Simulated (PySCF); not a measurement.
Screening by computed properties: pick the candidate that meets the target.

Species are written as SMILES; each is one conformer at its optimised geometry, gas phase, non-relativistic unless stated; the electronic structure was computed with PySCF and density fitting.

The conformers computed, where there is a choice (atom-mapped SMILES and torsion angles):
- `[SiH3:1][S:2][SiH2:3][C@@H:4]1[CH2:5][CH2:6][O:7]1`: Si1–S2–Si3–C4 -41°, S2–Si3–C4–C5 145°
- `[CH3:1][O:2][C:3](=[O:4])[c:5]1[cH:6][s:7][cH:8][p:9]1`: C1–O2–C3–O4 0°, O2–C3–C5–C6 180°
- `[CH3:1][S:2][c:3]1[o:4][c:5]([CH:6]=[O:7])[cH:8][p:9]1`: C1–S2–C3–O4 180°, O4–C5–C6–O7 180°
- `[CH2:1]=[CH:2][c:3]1[cH:4][p:5][cH:6][cH:7][p:8]1`: C1–C2–C3–C4 10°
- `[CH3:1][SiH2:2][O:3][SiH2:4][O:5][SiH3:6]`: C1–Si2–O3–Si4 -116°, Si2–O3–Si4–O5 5°, O3–Si4–O5–Si6 2°
- `[CH3:1][CH2:2][S:3][c:4]1[cH:5][n:6][cH:7][o:8]1`: C1–C2–S3–C4 180°, C2–S3–C4–C5 180°
- `[O:1]=[C:2]([F:3])[c:4]1[s:5][cH:6][cH:7][c:8]1[SiH3:9]`: O1–C2–C4–S5 180°
- `[CH2:1]=[CH:2][O:3][SiH2:4][S:5][CH2:6][SiH3:7]`: C1–C2–O3–Si4 0°, C2–O3–Si4–S5 60°, O3–Si4–S5–C6 171°, Si4–S5–C6–Si7 90°
- `[O:1]=[SH:2]/[CH:3]=[CH:4]/[CH:5]([SiH3:6])[SiH3:7]`: O1–S2–C3–C4 -6°, C3–C4–C5–Si6 94°
- `[CH3:1]/[CH:2]=[CH:3]/[S:4][SiH2:5][O:6][SiH3:7]`: C2–C3–S4–Si5 -2°, C3–S4–Si5–O6 -58°, S4–Si5–O6–Si7 0°

The conformers of `[SiH3]C[Si@H]1COCS1` aren't listed.

Question: Wanted: HOMO energy between -8.2 eV and -7.7 eV (CAM-B3LYP/def2-SVPD) and lowest singlet excitation below 4.5 eV (TDDFT CAM-B3LYP/def2-SVPD), at GFN2-xTB geometries. Which candidate meets both?
A. `C1[C@H](OC1)[SiH2]S[SiH3]`
B. `[SiH3]C[Si@H]1COCS1`
C. `COC(=O)c1cscp1`
D. `C=Cc1cpccp1`
E. `CSc1oc(C=O)cp1`
F. `C[SiH2]O[SiH2]O[SiH3]`

Answer: D. Computed values:
```
                  species  HOMO energy  lowest singlet excitation
    C[SiH2]O[SiH2]O[SiH3]     -9.62 eV                    7.38 eV
           COC(=O)c1cscp1     -8.40 eV                    4.94 eV
C1[C@H](OC1)[SiH2]S[SiH3]     -8.24 eV                    5.88 eV
      [SiH3]C[Si@H]1COCS1     -8.11 eV                    5.44 eV
              C=Cc1cpccp1     -7.83 eV                    3.97 eV
           CSc1oc(C=O)cp1     -7.60 eV                    3.84 eV
```

Question: Wanted: electronic spatial extent ⟨r²⟩ about the centre of nuclear charge between 1330 bohr² and 1500 bohr² (CAM-B3LYP/def2-SVPD) and static isotropic polarisability below 115 au (CAM-B3LYP/def2-SVPD), at GFN2-xTB geometries. Which candidate meets both?
A. `COC(=O)c1cscp1`
B. `CCSc1cnco1`
C. `[SiH3]S[SiH2][C@@H]1CCO1`
D. `C=CO[SiH2]SC[SiH3]`
E. `O=C(F)c1sccc1[SiH3]`
F. `CSc1oc(C=O)cp1`
G. `C=Cc1cpccp1`

Answer: C. Computed values:
| species | electronic spatial extent ⟨r²⟩ about the centre of nuclear charge | static isotropic polarisability |
| --- | --- | --- |
| CCSc1cnco1 | 1324 bohr² | 89.3 au |
| C=Cc1cpccp1 | 1345 bohr² | 124.8 au |
| [SiH3]S[SiH2][C@@H]1CCO1 | 1439 bohr² | 109.1 au |
| O=C(F)c1sccc1[SiH3] | 1557 bohr² | 104.8 au |
| COC(=O)c1cscp1 | 1737 bohr² | 106.8 au |
| CSc1oc(C=O)cp1 | 1863 bohr² | 117.8 au |
| C=CO[SiH2]SC[SiH3] | 1882 bohr² | 111.9 au |

Question: Wanted: lowest triplet excitation (Tamm–Dancoff) between 3.4 eV and 3.8 eV (TDA CAM-B3LYP/def2-SVPD) and dipole moment below 3.1 D (CAM-B3LYP/def2-SVPD), at GFN2-xTB geometries. Which candidate meets both?
A. `CCSc1cnco1`
B. `O=[SH]/C=C/C([SiH3])[SiH3]`
C. `C/C=C/S[SiH2]O[SiH3]`
D. `CSc1oc(C=O)cp1`
E. `[SiH3]S[SiH2][C@@H]1CCO1`
F. `COC(=O)c1cscp1`
G. `C=Cc1cpccp1`

Answer: A. Computed values:
```csv
species,lowest triplet excitation (Tamm–Dancoff),dipole moment
C=Cc1cpccp1,2.35 eV,0.15 D
CSc1oc(C=O)cp1,2.66 eV,4.22 D
COC(=O)c1cscp1,3.13 eV,1.22 D
CCSc1cnco1,3.75 eV,3.00 D
C/C=C/S[SiH2]O[SiH3],3.89 eV,1.67 D
O=[SH]/C=C/C([SiH3])[SiH3],4.13 eV,3.20 D
[SiH3]S[SiH2][C@@H]1CCO1,5.53 eV,3.67 D
```

Cost: 11 timed runs behind this (TDDFT CAM-B3LYP/def2-SVPD; inputs of 14 to 17 atoms) took 28 s to 2.7 min of wall time each (median 64 s), on one thread of various AMD EPYC, Arm Neoverse and Intel Xeon processors (where recorded). Some hosts were shared with other jobs.
